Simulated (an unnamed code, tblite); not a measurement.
Species of one formula, C$_{6}$H$_{9}$Cl$_{3}$MnN$_{3}$⁻ (sextet), each relaxed with PBE-D4/def2-SVP in the unnamed code.

The xTB rows come from tblite. Correlated methods freeze 29 core orbitals; core or outer-core shells of Mn are correlated, in sets that lack core-valence functions. Single mean-field runs in def2-TZVP are fitted with def2-universal-jkfit.

A: At HF/STO-3G the charge -1 sextet is spin-contaminated (final ⟨S²⟩ up to 8.91, 8.75 for a pure state). B: At HF/STO-3G the charge -1 sextet is spin-contaminated (final ⟨S²⟩ up to 8.89, 8.75 for a pure state).

Other spin states weren't relaxed.

A: C6H9Cl3MnN3⁻ (relaxed from a model of mer-[MnCl3(NCMe)3]-, whose bonding it doesn't keep)

```
atom    x (Å)    y (Å)    z (Å)
  C1   1.1050   2.6812   3.2323
  C2   0.4275   2.0860   2.0924
  C3   2.0802  -2.7180  -1.5681
  C4   1.1738  -3.8351  -1.3836
  C5  -3.0097   1.8556   0.2990
  C6  -2.1611   1.0227  -0.5369
 Cl7   0.3353  -1.2764   0.8553
 Cl8   1.3521   1.9073  -1.3759
 Cl9  -0.5940  -1.2346  -2.8546
Mn10   0.8345  -0.3282  -1.2491
 N11   1.6521   3.1581   4.1537
 N12   2.7299  -1.7476  -1.7027
 N13  -3.6774   2.5312   0.9880
 H14   0.4570   0.9753   2.1331
 H15   0.9104   2.3722   1.1319
 H16  -0.6333   2.4087   2.0626
 H17   0.3101  -3.6490  -2.0596
 H18   0.8015  -3.7880  -0.3387
 H19   1.6595  -4.8066  -1.5983
 H20  -1.3048   1.6119  -0.9342
 H21  -2.7121   0.5949  -1.3972
 H22  -1.7367   0.1783   0.0505
```

B: C₆H₉Cl₃MnN₃⁻ (relaxed from a model of fac-[MnCl3(NCMe)3]-, whose bonding it doesn't keep)

```xyz
22

C     2.742   -1.790    2.774
C     2.631   -1.131    1.483
C    -1.376   -0.996    0.094
C    -2.195   -1.986   -0.579
C    -2.032    3.406    0.210
C    -0.904    3.041   -0.630
Cl   -1.097    0.315   -2.979
Cl    2.262    1.362   -1.005
Cl    1.155   -2.497   -1.513
Mn    0.697   -0.211   -1.578
N     2.831   -2.322    3.815
N    -0.663   -0.191    0.566
N    -2.947    3.704    0.881
H     1.955   -0.254    1.529
H     2.222   -1.820    0.708
H     3.617   -0.769    1.130
H    -1.528   -2.834   -0.844
H    -2.550   -1.522   -1.524
H    -3.041   -2.318    0.052
H    -1.206    2.307   -1.411
H    -0.088    2.569   -0.045
H    -0.488    3.936   -1.134
```

Question: Estimate which lies lowest at each level, and how far above it the others are (eV).

Answer: 
| level | A | B |
| --- | --- | --- |
| GFN1-xTB | 0.01 | 0.00 |
| GFN2-xTB | 0.00 | 0.12 |
| HF/STO-3G | 0.06 | 0.00 |
| HF/def2-TZVP | 0.10 | 0.00 |
| PBE-D4/def2-SVP | 0.00 | 0.00 |
| PBE-D4/def2-TZVP | 0.03 | 0.00 |
| r2SCAN-D4/def2-TZVP | 0.04 | 0.00 |
| PBE0-D4/def2-SVP | 0.02 | 0.00 |
| PBE0-D4/def2-TZVP | 0.04 | 0.00 |
| ωB97M-V/def2-TZVP | 0.05 | 0.00 |
| RPA@PBE/def2-TZVP | 0.07 | 0.00 |
| MP2/def2-TZVP | 0.05 | 0.00 |
Point groups (tolerance 0.1 Å): A not assigned, B not assigned. A and B have the same bonds, so they are conformers or stereoisomers.

Timing (inputs of 22 atoms), wall time on AMD EPYC 7R13: PBE-D4/def2-SVP single point in the unnamed code (2 runs), 3.7 to 6.5 s each on one NVIDIA H100 GPU, with 2 threads; PBE0-D4/def2-TZVP single point in the unnamed code (2 runs), 4.3 to 8 s each on one NVIDIA H100 GPU, with 2 threads; PBE-D4/def2-TZVP single point in the unnamed code (2 runs), 4.9 to 8 s each on one NVIDIA H100 GPU, with 2 threads; MP2/def2-TZVP single point in the unnamed code (2 runs), 8.5 to 9.5 s each on one NVIDIA H100 GPU, with 2 threads; wB97M-V/def2-TZVP single point in the unnamed code (2 runs), 8.1 to 13 s each on one NVIDIA H100 GPU, with 2 threads. The hosts and some GPUs were shared with other jobs. The unnamed code was a development build.
